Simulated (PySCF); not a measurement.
Ionisation energy of Cf⁺ by level of theory

Cf⁺ [Rn] 5f10 7s1 (high-spin determinant) → Cf²⁺ [Rn] 5f10 (high-spin determinant), as a difference of total energies. All numbers are calculated (PySCF 2.14, scalar relativity by spin-free X2C-1e, in cc-pVDZ-X2C (9s8p6d4f1g, 100 functions)). Correlated levels: valence: [Xe] 4f14 5d10 frozen; valence and next inner shell: [Kr] 4d10 4f14 frozen. The calculations carry no spin-orbit coupling.

```json
{"method": "UHF", "ionisation energy (eV)": "11.255"}
{"method": "LDA", "ionisation energy (eV)": "12.749"}
{"method": "PBE0", "ionisation energy (eV)": "12.249"}
{"method": "r2SCAN", "ionisation energy (eV)": "12.223"}
{"method": "SCS-MP2 (valence)", "ionisation energy (eV)": "11.980"}
{"method": "MP2 (valence and next inner shell)", "ionisation energy (eV)": "12.282"}
{"method": "SCS-MP2 (valence and next inner shell)", "ionisation energy (eV)": "12.049"}
```

Q: Estimate what MP2 (valence) gives.

A: 12.211 eV, closest to r2SCAN among the rows shown.

Q: Estimate what PBE gives.

A: 12.500 eV, closest to MP2 (valence and next inner shell) among the rows shown.

Errors of the correlated levels include the incompleteness of this basis and the frozen core.

One determinant can mix LS terms or lose the atom's symmetry, so its energy needn't be that of a pure term.

For comparison: 12 ± 0.4 eV (semi-empirical (NIST evaluation); NIST Atomic Spectra Database, ionization energies).
